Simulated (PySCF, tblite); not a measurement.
Compound: C₃H₁₀NPSi.
Cartesian coordinates in Å at the GFN2-xTB level; atoms count from 1:
```xyz
16
C3H10NPSi angstrom
C     -1.479   -1.698    0.138
P     -0.259   -0.358    0.010
N      1.199   -0.905   -0.131
Si     2.661    0.002   -0.220
C     -0.876    1.138    0.843
C     -1.024    1.129   -0.712
H     -1.301   -2.238    1.066
H     -2.488   -1.294    0.121
H     -1.323   -2.376   -0.699
H      3.672   -1.033   -0.405
H      2.675    0.959   -1.337
H      2.914    0.776    1.005
H     -1.798    1.128    1.409
H     -0.153    1.840    1.237
H     -0.390    1.828   -1.243
H     -2.036    1.112   -1.094
```

Method: wB97X-D/def2-SVPD in PySCF (dipole) on a GFN2-xTB geometry, gas phase.

Masses are those of the commonest isotopes; rigid-rotor values at the optimised geometry. 

Question: What are A, B and C (MHz)?

Answer: Ia = 128.35, Ib = 327.11, Ic = 404.71 u·Å²; 505379 MHz·u·Å²/I gives A = 3938, B = 1545, C = 1249 MHz.

Question: Classify the top.

Answer: An asymmetric top: κ = (2 × 1545 − 3938 − 1249)/(3938 − 1249) = -0.78.

Question: Is it planar, by Δ = Ic − Ia − Ib?

Answer: Not planar: Δ = Ic − Ia − Ib = -50.74 u·Å². For a rigid frame Δ = −2 Σ m c², so Σ m c² = 25.37 u·Å² lies off the ab plane: 10.71 from hydrogen and 14.67 from heavier atoms. The atom farthest from that plane is 1.27 Å away.

Question: Give the other two planar moments, Paa and Pbb, and the rms extents of the mass along the axes.

Answer: Paa = Σ m a² = (Ib + Ic − Ia)/2 = 301.74 and Pbb = Σ m b² = (Ia + Ic − Ib)/2 = 102.98 u·Å². With the mass M = 119.03 u, the rms extents √(P/M) along a, b and c are 1.59, 0.93, 0.46 Å.

Question: Where do the levels up to J = 5 lie, in MHz?

Answer: Above 0(0,0):
J = 1: 1(0,1) 2794, 1(1,1) 5186, 1(1,0) 5483
J = 2: 2(0,2) 8355, 2(1,2) 10477, 2(1,1) 11366, 2(2,1) 18544, 2(2,0) 18570
J = 3: 3(0,3) 16634, 3(1,3) 18399, 3(1,2) 20175, 3(2,2) 26925, 3(2,1) 27053, 3(3,1) 39644, 3(3,0) 39645
J = 4: 4(0,4) 27562, 4(1,4) 28933, 4(1,3) 31886, 4(2,3) 38080, 4(2,2) 38455, 4(3,2) 50867, 4(3,1) 50876, 4(4,1) 68608, 4(4,0) 68608
J = 5: 5(0,5) 41064, 5(1,5) 42062, 5(1,4) 46467, 5(2,4) 51991, 5(2,3) 52832, 5(3,3) 64910, 5(3,2) 64949, 5(4,2) 82634, 5(4,1) 82635, 5(5,1) 105447, 5(5,0) 105447
The levels of one J sum to (2J + 1)J(J + 1)(A + B + C)/3.

Question: Which lines would a microwave search look for?

Answer: The dipole components are |μa| = 3.99 D, |μb| = 0.99 D, |μc| = 0.06 D. Intensities carry the squares of the components, which stand as 1.00 : 0.06 : 0.00 (a : b : c). Some lines, for components of 0.1 D or more:

```
type  branch         J(Ka,Kc)    MHz  lower level (cm⁻¹)
   b       R  3(1,2) ← 2(2,1)   1631               0.619
   b       R  5(2,3) ← 4(3,2)   1966               1.697
   b       R  2(0,2) ← 1(1,1)   3169               0.173
   b       R  1(1,1) ← 0(0,0)   5186               0.000
   a       R  3(0,3) ← 2(0,2)   8279               0.279
   a       R  3(2,2) ← 2(2,1)   8381               0.619
   b       R  4(0,4) ← 3(1,3)   9163               0.614
   b       Q  5(2,4) ← 5(1,5)   9929               1.403
   a       R  4(0,4) ← 3(0,3)  10928               0.555
   a       R  4(2,2) ← 3(2,1)  11402               0.902
   b       Q  5(3,2) ← 5(2,3)  12117               1.762
   b       Q  3(3,0) ← 3(2,1)  12592               0.902
   b       Q  4(3,2) ← 4(2,3)  12787               1.270
   a       R  5(4,2) ← 4(4,1)  14026               2.289
   a       R  5(3,3) ← 4(3,2)  14044               1.697
   a       R  5(1,4) ← 4(1,3)  14581               1.064
   b       Q  5(4,2) ← 5(3,3)  17724               2.165
   b       Q  4(4,1) ← 4(3,2)  17742               1.697
   b       Q  5(5,1) ← 5(4,2)  22813               2.756
   b       R  4(4,1) ← 3(3,0)  28963               1.322
   b       R  4(4,0) ← 3(3,1)  28964               1.322
   b       R  5(5,0) ← 4(4,1)  36839               2.289
```

Its GFN2-xTB frequencies are all real (lowest 56 cm⁻¹). Constants of a rigid frame at the computed geometry: no zero-point averaging, no centrifugal distortion. A rigid rotor knows nothing of internal rotation, which can split or shift real lines. Quadrupole hyperfine structure (14N) is left out.

The run took 30 s wall on Arm Neoverse V2, one thread, no GPU, shared host, and the process peaked at 0.88 GiB of memory. This is the wB97X-D/def2-SVPD job that gave the dipole, with the excitations it also computed.
